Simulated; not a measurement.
Reactions of CH$_{6}$F$_{2}$GeSi (`F[SiH](F)[CH2][GeH3]`).

Isolated molecules relaxed with PBE0-D4/def2-TZVP; ΔE leaves out vibrations. CCSD(T)/CBS is the MP2 limit (def2-TZVPP, def2-QZVPP) plus CCSD(T) − MP2 in def2-TZVPP, frozen cores. This one scheme is used for every species. For Ge outer-core shells are correlated without core-valence functions, which leaves a few kJ/mol of doubt a bond. Scalar relativity is left out up to krypton. Each species was taken in one conformer, which may not be the lowest.

Task: Order these by ΔE at CCSD(T)/CBS, lowest first. (An estimate is asked.)
A. `F[SiH](F)[CH2][GeH3]` + `CO[SiH2]N` → `CO[SiH2][NH][GeH3]` + `C[SiH](F)F`
B. `F[SiH](F)[CH2][GeH3]` + `[OH][GeH3]` → `F[SiH](F)[O][GeH3]` + `[CH3][GeH3]`
C. `F[SiH](F)[CH2][GeH3]` + `BO` → `BOC[SiH](F)F` + GeH₄
D. `F[SiH](F)[CH2][GeH3]` + `CBO` → `C[BH][GeH3]` + `OC[SiH](F)F`
E. `F[SiH](F)[CH2][GeH3]` + `NC=O` → `O=C[NH][GeH3]` + `C[SiH](F)F`
F. `F[SiH](F)[CH2][GeH3]` + `N=CBO` → `OB/C=[N]/[GeH3]` + `C[SiH](F)F`
G. `F[SiH](F)[CH2][GeH3]` + `O[SiH2]F` → `F[SiH2][O][GeH3]` + `C[SiH](F)F`

Result: B (-128.0 kJ/mol), G (-45.0 kJ/mol), E (-25.3 kJ/mol), A (-15.6 kJ/mol), F (+6.6 kJ/mol), C (+111.4 kJ/mol), D (+272.5 kJ/mol).

Largest T1 diagnostic: 0.016, for `NC=O`.

Wall times of runs on species here: PBE0-D4/def2-TZVP vibrational analysis (13 runs), 7 s to 3.6 min each. They ran on 2 to 4 threads of various AMD EPYC, Arm Neoverse and Intel Xeon processors (where recorded). Some shared hosts; development build.
